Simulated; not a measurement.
A set of 12 reactions (ligand exchange), with CCSD(T)/CBS values in kJ/mol:

```
                                                                          reaction      ΔE
                         `C=C[CH2][AlH][Cl]` + `CNC` → `C[N](C)[AlH][Cl]` + `C=CC`   -94.4
            `C[SiH2][SiH](F)[SiH3]` + `NB(O)F` → `C[SiH2]OB(N)F` + `F[SiH2][SiH3]`  -108.4
                   `C[CH2][GeH]([SiH3])[Cl]` + H–F → `C[CH2][GeH]([F])[Cl]` + SiH₄   -47.8
                                `O[SiH2]S[SiH3]` + CH₃OH → `CO[SiH2]S[SiH3]` + H₂O    -5.6
                               `C[O][AlH][SH]` + CH₃NH₂ → `C[NH][AlH][SH]` + CH₃OH    43.0
               `[AlH2][SiH2][SiH2][GaH2]` + PH₃ → `[AlH2][SiH2]P` + `[SiH3][GaH2]`     4.0
`[OH][Ge]([OH])([SiH3])[GeH3]` + `CC=N` → `C/C=N\[SiH3]` + `[OH][GeH]([OH])[GeH3]`   -12.3
                                      `CS[SiH2]BCl` + CH₃OH → `CO[SiH2]SC` + `BCl`  -120.7
                      `[CH3][Sc]([CH3])[NH2]` + HCl → `[CH3][Sc]([CH3])[Cl]` + NH₃  -122.0
             `O[SiH2]S[SiH3]` + `O[Si](O)(O)O` → `O[SiH2]O[Si](O)(O)O` + `[SiH3]S`   -57.3
                                             `COCBF` + `N=CO` → `O/C=N/BF` + `COC`   -92.0
           `[CH3][AlH][SiH2]Br` + `O[SiH2]O` → `[CH3][AlH][O][SiH2]O` + `[SiH3]Br`  -155.1
```

Gas-phase electronic energies from the program, PBE0-D4/def2-TZVP geometries. CCSD(T)/CBS adds triple-zeta CCSD(T) − MP2 to the extrapolated MP2 energy (def2 sets, frozen cores). This one scheme is used for every species. Double bonds are as drawn, so ΔE can hold a change between cis and trans. DFT in def2-TZVPP. B3LYP here is the variant with VWN-RPA as its local correlation; programs differ in this. For Br, Ga, Ge, Sc outer-core shells are correlated without core-valence functions, which leaves a few kJ/mol of doubt a bond. Scalar relativity is left out up to krypton. One conformer a species, not always the lowest. Close contacts that the SMILES don't draw, and that count in the energies: Br···Al 2.67 Å in `[CH3][AlH][SiH2]Br`.

Task: Give the mean, mean absolute and largest difference (level minus CCSD(T)/CBS, kJ/mol) for: PBE-D4, B3LYP-D4, B2PLYP, PBE, B3LYP, MP2/def2-TZVPP, SCS-MP2/def2-TZVPP, CCSD(T)/def2-TZVPP, HF/def2-QZVPP, MP2/def2-QZVPP, SCS-MP2/def2-QZVPP, HF/CBS(def2), MP2/CBS(def2), CCSD/CBS(def2). (Best estimate.)

Result: Computed: 
```json
{"level": "PBE-D4", "mean": "10.8", "mean absolute": "12.5", "largest": "31.3"}
{"level": "B3LYP-D4", "mean": "-2.0", "mean absolute": "3.5", "largest": "-10.7"}
{"level": "B2PLYP", "mean": "-4.5", "mean absolute": "6.2", "largest": "-16.7"}
{"level": "PBE", "mean": "9.7", "mean absolute": "11.6", "largest": "28.5"}
{"level": "B3LYP", "mean": "-3.9", "mean absolute": "6.3", "largest": "-19.5"}
{"level": "MP2/def2-TZVPP", "mean": "-2.9", "mean absolute": "3.7", "largest": "-9.0"}
{"level": "SCS-MP2/def2-TZVPP", "mean": "-5.9", "mean absolute": "6.9", "largest": "-14.9"}
{"level": "CCSD(T)/def2-TZVPP", "mean": "-0.6", "mean absolute": "1.8", "largest": "-5.9"}
{"level": "HF/def2-QZVPP", "mean": "-17.8", "mean absolute": "21.0", "largest": "-43.2"}
{"level": "MP2/def2-QZVPP", "mean": "-3.0", "mean absolute": "3.9", "largest": "-8.7"}
{"level": "SCS-MP2/def2-QZVPP", "mean": "-6.1", "mean absolute": "6.7", "largest": "-14.9"}
{"level": "HF/CBS(def2)", "mean": "-17.9", "mean absolute": "21.2", "largest": "-43.7"}
{"level": "MP2/CBS(def2)", "mean": "-2.3", "mean absolute": "3.9", "largest": "-7.5"}
{"level": "CCSD/CBS(def2)", "mean": "-2.1", "mean absolute": "2.6", "largest": "-6.6"}
```

The largest T1 diagnostic in the set is 0.015, for `O/C=N/BF` (customary mark 0.02).

CCSD(T)/CBS is a level of theory with its own doubt, and the functionals carry their triple-zeta basis error, so these figures describe this set and don't rank the functionals.

Wall times of runs on species here (2 to 14 atoms): PBE-D4/def2-TZVPP single point (45 runs), 0.2 to 10 s each on 2 to 4 threads, plus one NVIDIA H100 GPU for 5 of the runs; PBE0-D4/def2-TZVPP single point (45 runs), 0.15 to 14 s each on 2 to 4 threads, plus one NVIDIA H100 GPU for 5 of the runs; CCSD(T)/def2-QZVPP single point (11 runs), 0.75 s to 9.2 min each on 2 to 4 threads, plus one NVIDIA H100 GPU for one of the runs; MP2/def2-QZVPP single point (34 runs), 3.6 to 47 s each on 2 to 4 threads, plus one NVIDIA H100 GPU for 8 of the runs; PBE0-D4/def2-TZVP relaxation (45 runs), 0.65 s to 3.2 min each on 2 to 4 threads, plus one NVIDIA H100 GPU for 8 of the runs; PBE0-D4/def2-TZVP vibrational analysis (34 runs), 0.8 s to 5.3 min each on 2 to 4 threads, plus one NVIDIA H100 GPU for one of the runs. They ran on various AMD EPYC, Arm Neoverse and Intel Xeon processors (where recorded). Some hosts and some GPUs were shared, so the times are rough. The program was a development build.
